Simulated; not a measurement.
Neutral flerovium, 114 electrons, occupied as [Rn] 5f14 6d8.5 7s2 7p3.5 (fractional occupations, a model configuration).

All-electron calculation, non-relativistic Kohn-Sham, PBEsol, spin-polarised, spherical densities, point nucleus; open shells are filled with parallel spins first (spin-orbit coupling, left out, can overturn this in heavy ions); relativity is left out, which matters for an element this heavy. Program: a radial shooting solver on a logarithmic mesh with Libxc functionals.

Energy parts (hartree):
total: -42689.1107
kinetic: 42681.7112
electron-nucleus: -101101.0103
Hartree: 16340.4058
exchange-correlation: -610.2174

Orbitals (lengths in bohr, moments of r in powers of bohr):
| orbital | occ. | eigenvalue (hartree) | <r^2> |
|---|---|---|---|
| 1s up | 1 | -5761.330 | 0.0002343 |
| 1s down | 1 | -5761.329 | 0.0002343 |
| 2s up | 1 | -1044.447 | 0.003542 |
| 2s down | 1 | -1044.444 | 0.003542 |
| 2p up | 3 | -1017.620 | 0.002586 |
| 2p down | 3 | -1017.617 | 0.002586 |
| 3s up | 1 | -283.5545 | 0.02067 |
| 3s down | 1 | -283.5524 | 0.02067 |
| 3p up | 3 | -269.7845 | 0.01867 |
| 3p down | 3 | -269.7825 | 0.01867 |
| 3d up | 5 | -244.0095 | 0.01386 |
| 3d down | 5 | -244.0067 | 0.01386 |
| 4s up | 1 | -81.20991 | 0.08642 |
| 4s down | 1 | -81.20707 | 0.08642 |
| 4p up | 3 | -74.38083 | 0.08496 |
| 4p down | 3 | -74.37780 | 0.08496 |
| 4d up | 5 | -61.52207 | 0.08030 |
| 4d down | 5 | -61.51860 | 0.08030 |
| 4f up | 7 | -43.37259 | 0.06779 |
| 4f down | 7 | -43.36933 | 0.06779 |
| 5s up | 1 | -20.59512 | 0.3239 |
| 5s down | 1 | -20.58923 | 0.3239 |
| 5p up | 3 | -17.57081 | 0.3393 |
| 5p down | 3 | -17.56478 | 0.3392 |
| 5d up | 5 | -12.05101 | 0.3768 |
| 5d down | 5 | -12.04432 | 0.3766 |
| 5f up | 7 | -4.91723 | 0.4811 |
| 5f down | 7 | -4.90790 | 0.4800 |
| 6s up | 1 | -3.80350 | 1.357 |
| 6s down | 1 | -3.76892 | 1.353 |
| 6p up | 3 | -2.75715 | 1.568 |
| 6p down | 3 | -2.72014 | 1.563 |
| 6d up | 5 | -1.06705 | 2.375 |
| 6d down | 3.5 | -1.02482 | 2.358 |
| 7s up | 1 | -0.41477 | 8.203 |
| 7s down | 1 | -0.35982 | 8.292 |
| 7p up | 3 | -0.20137 | 12.13 |
| 7p down | 0.5 | -0.14896 | 13.03 |

The highest occupied level is 7p down at -4.053 eV. The spin density at the nucleus is -1.599 e/bohr^3 (1s -0.103, 2s -0.056, 3s -0.092, 4s -0.026, 5s 0.178, 6s -1.246, 7s -0.254). The electron density at the nucleus is 1.077e+06 e/bohr^3. Summed over all electrons, <r^2> = 107.5 bohr^2, which gives a Langevin (diamagnetic) susceptibility term of -85.2 x 10^-6 cm^3/mol. The density falls to 0.001 e/bohr^3 at r = 5.12 bohr.

Cost: the calculation behind this took 0.17 s (wall time) on one thread (processor not recorded).
